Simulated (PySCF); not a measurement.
Mean harmonic wavenumber (cm⁻¹) of eight silicon and germanium compounds: PBE-D3(BJ) beside B3LYP-D3(BJ), computed with PySCF for isolated molecules in the bases named; differences from unrounded values. The eight are the first of their class met in an unordered collection, after screening for sound electronic states; none was chosen by its value. Each level has its own optimised geometry.

| molecule | basis | B3LYP-D3(BJ) |
|---|---|---|
| F4H2SSi2, SMILES F[SiH2]S[Si](F)(F)F | def2-SVP | 686 |
| Ge(F)2(Me)2 (C2H6F2Ge), SMILES [CH3][Ge]([CH3])([F])[F] | def2-SVP | 1257 |
| Si(H)(Me)(NH2)2 (CH8N2Si), SMILES C[SiH](N)N | def2-SVP | 1416 |
| CH4ClGeNSi, SMILES Cl[Si@H]1N=[CH][GeH2]1 | def2-SVP | 967 |
| CH5FO2Si2, SMILES F[Si@H]1OC[SiH2]O1 | def2-SVP | 1088 |
| C₂H₅ClOSi₂, SMILES O[SiH2]C#C[SiH2]Cl | def2-SVP | 987 |
| Ge(Cl)(Me)(OH)2 (CH5ClGeO2), SMILES [Cl][Ge]([OH])([OH])[CH3] | def2-SVP | 1188 |
| CH₃Cl₃Si, SMILES C[Si](Cl)(Cl)Cl | def2-SVP | 1032 |

Task: Estimate the PBE-D3(BJ) values and say how PBE-D3(BJ) differs from B3LYP-D3(BJ) over the set. (An estimate is asked for; the answer gives what the named calculation found.)

Result: 
| molecule | PBE-D3(BJ) | difference |
|---|---|---|
| F4H2SSi2, SMILES F[SiH2]S[Si](F)(F)F | 664 | -22 |
| Ge(F)2(Me)2 (C2H6F2Ge), SMILES [CH3][Ge]([CH3])([F])[F] | 1225 | -32 |
| Si(H)(Me)(NH2)2 (CH8N2Si), SMILES C[SiH](N)N | 1384 | -32 |
| CH4ClGeNSi, SMILES Cl[Si@H]1N=[CH][GeH2]1 | 935 | -33 |
| CH5FO2Si2, SMILES F[Si@H]1OC[SiH2]O1 | 1052 | -36 |
| C₂H₅ClOSi₂, SMILES O[SiH2]C#C[SiH2]Cl | 955 | -32 |
| Ge(Cl)(Me)(OH)2 (CH5ClGeO2), SMILES [Cl][Ge]([OH])([OH])[CH3] | 1158 | -30 |
| CH₃Cl₃Si, SMILES C[Si](Cl)(Cl)Cl | 1007 | -25 |
PBE-D3(BJ) lies below B3LYP-D3(BJ) in 8 and above it in 0 of the eight; the mean signed difference is -30 and the largest -36 cm⁻¹.
